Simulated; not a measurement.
Reactions of C₃H₈OSn (`C[CH](C)[Sn][OH]`).

Isolated molecules relaxed with PBE0-D4/def2-TZVP; ΔE leaves out vibrations. CBS: MP2 limit from def2 TZ/QZ plus the TZ coupled-cluster correction, frozen cores. This one scheme is used for every species. Functionals use def2-TZVPP. def2 core potentials past Kr. For Ge, Sn outer-core shells are correlated without core-valence functions, which leaves a few kJ/mol of doubt a bond. Scalar relativity is left out up to krypton. Each species was taken in one conformer, which may not be the lowest.

```json
{"reaction": "`C[CH](C)[Sn][OH]` + `C[O][Sn]([OH])([F])[F]` → `C[O][Sn]([F])([F])[O]C` + `C[CH2][Sn][OH]`", "CCSD(T)/CBS(def2) (eV)": "0.59"}
{"reaction": "`C[CH](C)[Sn][OH]` + H₂ → `C[CH2][Sn][OH]` + CH₄", "CCSD(T)/CBS(def2) (eV)": "-0.75"}
{"reaction": "`C[CH](C)[Sn][OH]` + `F[SiH]1CN1` → `C[C@@H]1N[Si@@H]1F` + `C[CH2][Sn][OH]`", "CCSD(T)/CBS(def2) (eV)": "-0.16"}
{"reaction": "`C[CH](C)[Sn][OH]` + H₂O → `[OH][Sn][OH]` + `CCC`", "CCSD(T)/CBS(def2) (eV)": "-1.22"}
{"reaction": "`C[CH](C)[Sn][OH]` + `OCS` → `[OH][Sn][SH]` + `CC(C)CO`", "CCSD(T)/CBS(def2) (eV)": "?"}
{"reaction": "`C[CH](C)[Sn][OH]` + H–F → `C[CH](C)[Sn][F]` + H₂O", "CCSD(T)/CBS(def2) (eV)": "-0.41"}
{"reaction": "`C[CH](C)[Sn][OH]` + `[SH][GeH2][Cl]` → `[CH3][GeH]([SH])[Cl]` + `C[CH2][Sn][OH]`", "CCSD(T)/CBS(def2) (eV)": "-0.52"}
{"reaction": "`C[CH](C)[Sn][OH]` + H–F → `[OH][Sn][F]` + `CCC`", "CCSD(T)/CBS(def2) (eV)": "?"}
{"reaction": "`C[CH](C)[Sn][OH]` + CH₃SH → `C[S][Sn][OH]` + `CCC`", "CCSD(T)/CBS(def2) (eV)": "-1.46"}
{"reaction": "`C[CH](C)[Sn][OH]` + HCl → `[OH][Sn][Cl]` + `CCC`", "CCSD(T)/CBS(def2) (eV)": "?"}
```

Q: Fill in the missing values. (Estimate.)

A: Computed: `C[CH](C)[Sn][OH]` + `OCS` → `[OH][Sn][SH]` + `CC(C)CO`: -1.74 eV; `C[CH](C)[Sn][OH]` + H–F → `[OH][Sn][F]` + `CCC`: -1.54 eV; `C[CH](C)[Sn][OH]` + HCl → `[OH][Sn][Cl]` + `CCC`: -1.84 eV.

Largest T1 diagnostic: 0.018, for `[OH][Sn][F]`.

Wall-clock times of runs on species here (2 to 15 atoms): PBE0-D4/def2-TZVPP single point (23 runs), 0.05 to 8.5 s each on 2 to 8 threads, plus one NVIDIA H100 GPU for one of the runs; PBE0-D4/def2-TZVP vibrational analysis (22 runs), 0.15 s to 3.4 min each on 2 to 8 threads, plus one NVIDIA H100 GPU for 4 of the runs. They ran on various AMD EPYC, Arm Neoverse and Intel Xeon processors (where recorded). Some hosts and some GPUs were shared, and the program was a development build.
